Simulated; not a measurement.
`CC[Se]BF` + `O[SiH2][SiH3]` → `FBO[SiH2][SiH3]` + `CC[SeH]`  (ligand exchange at a B–Se bond)

Computed with an electronic-structure code on PBE0-D4/def2-TZVP structures; ΔE is electronic, products minus reactants. CCSD(T)/CBS is the MP2 limit (def2-TZVPP, def2-QZVPP) plus CCSD(T) − MP2 in def2-TZVPP, frozen cores. Functionals use def2-TZVPP. B3LYP here is the variant with VWN-RPA as its local correlation; programs differ in this. For Se outer-core shells are correlated without core-valence functions, which leaves a few kJ/mol of doubt a bond. Scalar relativity is left out up to krypton. Each species was taken in one conformer, which may not be the lowest.

`CC[Se]BF`:

```xyz
11

C    -0.344   -0.130   -1.445
C     0.753    0.376   -0.535
Se    0.066    1.344    1.031
B    -0.376   -0.139    2.167
F    -0.159   -1.390    1.783
H     0.091   -0.617   -2.323
H    -0.982    0.685   -1.792
H    -0.975   -0.859   -0.933
H     1.399    1.094   -1.041
H     1.376   -0.434   -0.159
H    -0.849    0.071    3.245
```

`O[SiH2][SiH3]`:

```xyz
9

O     1.360    0.037   -1.562
Si    1.024    0.018    0.057
Si   -1.279    0.141    0.495
H     0.978   -0.656   -2.102
H     1.564   -1.211    0.709
H     1.727    1.198    0.621
H    -1.524    0.066    1.962
H    -1.985   -1.000   -0.155
H    -1.864    1.406   -0.025
```

`FBO[SiH2][SiH3]`:

Z-matrix (Å, degrees):
```
Si
Si 1 2.344
O 1 1.669 2 113.5
H 1 1.486 2 110.7 3 -119.7
H 1 1.486 2 110.8 3 119.8
H 2 1.486 1 110.9 3 61.0
H 2 1.490 1 107.5 3 179.8
H 2 1.486 1 110.9 3 -61.3
B 3 1.338 1 135.9 2 0.4
F 9 1.334 3 120.2 1 -0.1
H 9 1.194 3 121.5 1 179.9
```

`CC[SeH]`:

Cartesian coordinates in Å:
```
C -0.702 -0.014 -0.688
C 0.491 0.481 0.099
Se 0.593 -0.229 1.920
H -0.724 0.449 -1.679
H -1.636 0.222 -0.177
H -0.662 -1.097 -0.826
H 0.451 1.562 0.246
H 1.433 0.255 -0.400
H 0.756 -1.629 1.504
```

| level | ΔE (kcal/mol) | difference from CCSD(T)/CBS |
| --- | --- | --- |
| r2SCAN-D4 | -17.4 | 0.4 |
| B3LYP-D4 | -19.3 | -1.5 |
| ωB97X-V | -18.9 | -1.1 |
| ωB97M-V | -19.2 | -1.4 |
| PBE | -15.5 | 2.3 |
| r2SCAN | -17.4 | 0.4 |
| PBE0 | -17.0 | 0.8 |
| B3LYP | -19.3 | -1.5 |
| SCS-MP2/def2-TZVPP | -18.6 | -0.8 |
| CCSD/def2-TZVPP | -19.3 | -1.5 |
| HF/def2-QZVPP | -24.0 | -6.2 |
| MP2/def2-QZVPP | -17.1 | 0.7 |
| SCS-MP2/def2-QZVPP | -18.5 | -0.7 |
| HF/CBS(def2) | -24.1 | -6.3 |
| MP2/CBS(def2) | -16.8 | 1.0 |
| CCSD/CBS(def2) | -18.7 | -0.9 |
| CCSD(T)/CBS | -17.8 | 0 |

Largest T1 diagnostic among the species: 0.013.

From PBE to PBE0 (25 % exact exchange), in def2-TZVPP and without D4, ΔE moves by −1.5 kcal/mol. In def2-TZVPP, CCSD(T) changes the Hartree–Fock value by +5.3 kcal/mol (the triples alone add +0.9 kcal/mol) and MP2 changes it by +6.4 kcal/mol.

CCSD(T)/CBS has its own doubt, a few kJ/mol and more with outer-core shells, so smaller differences from it don't rank the levels.

Wall-clock times of runs on species here (9 to 11 atoms): PBE0-D4/def2-TZVPP single point (4 runs), 2.6 to 3.8 s each on 2 to 4 threads; B3LYP-D4/def2-TZVPP single point (4 runs), 3.7 to 6 s each on 2 to 4 threads; B97M-V/def2-TZVPP single point (2 runs), 7.5 to 15 s each on 2 threads; wB97M-V/def2-TZVPP single point (4 runs), 8.5 to 16 s each on 2 to 4 threads; MP2/def2-QZVPP single point (4 runs), 11 to 30 s each on 2 to 4 threads; CCSD(T)/def2-TZVPP single point (4 runs), 2.4 s to 5.1 min each on 2 to 4 threads, plus one NVIDIA H100 GPU for one of the runs. They ran on various AMD EPYC and Arm Neoverse processors (where recorded). Some hosts and some GPUs were shared with other jobs. The program was a development build.
